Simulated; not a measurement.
Species: the copper ion Cu2+. Configuration: [Ne] 3p6 3d9 4p2 (not the ground configuration). Calculated with a radial shooting solver on a logarithmic mesh with Libxc functionals: scalar-relativistic Kohn-Sham, LDA (Slater exchange, Perdew-Wang correlation), spin-polarised, spherical densities, finite nucleus; open shells are filled with parallel spins first; Fermi nuclear charge, rms radius 3.8823 fm.

Local quantities along the radius. ELF = 1/(1 + alpha^2) is the electron localisation function; alpha = (tau - tau_W)/tau_unif compares the Pauli kinetic energy density with that of the uniform gas (summed over spins); s = |grad rho|/(2 (3 pi^2)^(1/3) rho^(4/3)) is the reduced gradient; -r V(r) is the screened charge that the Kohn-Sham potential of spin up presents (atomic units); 4 pi r^2 rho is in e/bohr. tau is taken from the large components.

r (bohr)    ELF    alpha       s  -r V(r)  4 pi r^2 rho
0.002965  1.000  0.01852  0.4739    28.67         1.720
0.003369  1.000  0.01892  0.4665    28.63         2.158
0.00386   1.000  0.01948  0.4606    28.57         2.736
0.004423  1.000  0.02021  0.4565    28.51         3.455
0.005027  1.000  0.02107  0.4542    28.45         4.285
0.005759  1.000  0.02220  0.4536    28.36         5.357
0.006598  0.999  0.02363  0.4547    28.27         6.658
0.007559  0.999  0.02542  0.4576    28.16         8.216
0.008591  0.999  0.02753  0.4620    28.05         9.940
0.009843  0.999  0.03036  0.4687    27.91         12.06
0.01128   0.999  0.03400  0.4776    27.75         14.49
0.01282   0.999  0.03842  0.4882    27.58         17.03
0.01468   0.998  0.04458  0.5021    27.38         19.96
0.01682   0.997  0.05287  0.5191    27.15         23.03
0.01912   0.996  0.06348  0.5381    26.91         25.95
0.02191   0.994  0.07918  0.5622    26.63         28.90
0.0251    0.990   0.1018  0.5904    26.31         31.49
0.02852   0.983   0.1328  0.6210    25.97         33.41
0.03268   0.968   0.1823  0.6573    25.58         34.69
0.03744   0.937   0.2587  0.6959    25.14         35.04
0.04255   0.880   0.3694  0.7309    24.70         34.50
0.04875   0.769   0.5483  0.7590    24.18         33.15
0.05585   0.605   0.8081  0.7641    23.61         31.31
0.06348   0.446    1.115  0.7316    23.02         29.60
0.07273   0.332    1.418  0.6456    22.35         28.38
0.08332   0.296    1.542  0.5194    21.63         28.30
0.0947    0.332    1.419  0.4029    20.91         29.53
0.1085    0.437    1.134  0.3239    20.09         32.08
0.1243    0.579   0.8525  0.3048    19.22         35.29
0.1424    0.700   0.6543  0.3336    18.31         38.14
0.1619    0.768   0.5491  0.3892    17.41         39.47
0.1854    0.792   0.5124  0.4673    16.42         38.65
0.2125    0.763   0.5577  0.5565    15.41         35.38
0.2415    0.666   0.7078  0.6373    14.44         30.67
0.2766    0.479    1.042  0.6861    13.39         25.26
0.317     0.300    1.527  0.6392    12.34         20.91
0.3602    0.236    1.801  0.4922    11.35         18.73
0.4127    0.283    1.591  0.3283    10.30         18.55
0.4728    0.422    1.171  0.2646    9.276         19.72
0.5374    0.559   0.8890  0.2911    8.334         20.81
0.6157    0.646   0.7396  0.3670    7.381         20.83
0.7054    0.673   0.6975  0.4670    6.507         19.15
0.8017    0.651   0.7319  0.5779    5.778         16.24
0.9185    0.580   0.8518  0.7150    5.114         12.44
1.052     0.456    1.092  0.8712    4.563         8.755
1.196     0.314    1.478   1.020    4.137         5.920
1.37      0.195    2.033   1.129    3.775         3.805
1.57      0.150    2.378   1.123    3.495         2.528
1.784     0.184    2.108   1.028    3.295         1.859
2.044     0.304    1.512  0.9686    3.131         1.447
2.342     0.455    1.095   1.059    2.996         1.139
2.683     0.536   0.9301   1.320    2.875        0.8419
3.05      0.523   0.9552   1.742    2.765        0.5684
3.494     0.421    1.173   2.465    2.646        0.3219
4.003     0.257    1.702   3.672    2.524        0.1517
4.549     0.113    2.801   5.633    2.410       0.06167
5.212     0.031    5.593   9.476    2.296       0.01886
5.971     0.006    13.36   17.24    2.198      0.004438
6.787     0.001    36.32   32.88    2.125     0.0008700
7.776     0.000    130.0   72.24    2.069     0.0001121

On this mesh the ELF has minima near r = 0.083, 0.36, 1.6 bohr, which separate the shells, and maxima near 0.19 (0.79), 0.71 (0.67), 2.7 (0.54).

Self-consistent cycle (total energy in hartree, residual of the potential): 1: -1638.432473, 5e+00; 2: -1640.804757, 2e+00; 3: -1641.468464, 3e-01; 4: -1641.472434, 3e-01; 5: -1641.487617, 1e-01; 6: -1641.489508, 3e-02; 7: -1641.489657, 2e-03; 8: -1641.489658, 1e-03; 9: -1641.489657, 3e-05; 10: -1641.489657, 2e-05; 11: -1641.489657, 2e-06; 12: -1641.489657, 3e-07; 13: -1641.489657, 5e-09.

The run behind this needed 0.18 s of wall time on one thread (processor not recorded).
